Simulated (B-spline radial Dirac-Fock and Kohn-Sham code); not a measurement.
# How core holes in Ti³⁺ decay

System: titanium as Ti³⁺, configuration [Ar] 3d1, inside a Watson sphere of charge -3 and radius 2.2 Å (a model of the Madelung potential; inside it an electron's potential energy is raised by 19.6 eV).

Input of the calculation (task.json; shells as n, l, electrons):

```json
{"items": [{
  "Z": 22,
  "q": 3,
  "cfg": [[1, 0, 2], [2, 0, 2], [2, 1, 6], [3, 0, 2], [3, 1, 6], [3, 2, 1]],
  "A": 48,
  "rrms": 3.5921,
  "watson": [-3, 2.2],
  "do": ["binding", "quiet", "decay"],
  "holes": ["K", "L1", "L2", "L3", "M1", "M2", "M3"]
}]}
```

Run with: `python xray_run.py task.json out`

Model: independent-particle rates on relativistic LDA orbitals of the hole state (multipoles up to L = 3, Coulomb Auger matrix elements, transition energies from Dirac-Fock). Program: a B-spline atomic structure program.

Partial widths are in eV. Coster-Kronig decay leaves a hole in the same principal shell; its rates are the weakest part of the model, often 1.5 to 2.5 times too large and more for N holes. Holes without an open Auger channel, or with an unreliable SCF state, are not listed.

```
hole  radiative  Auger  Coster-Kronig  total  fluorescence yield  lifetime (fs)
   K      0.197  0.694              0  0.891               0.221          0.739
  L1    0.00129  0.201           2.77   2.97            0.000434          0.221
  L2   0.000232  0.261              0  0.262                   ?              ?
  L3   0.000233  0.264              0  0.264            0.000885           2.49
```

Question: What are the fluorescence yield and the lifetime of the L2 hole?

Answer: The yield is the radiative width over the total, 0.000887, and the lifetime is ħ/Γ = 2.52 fs.
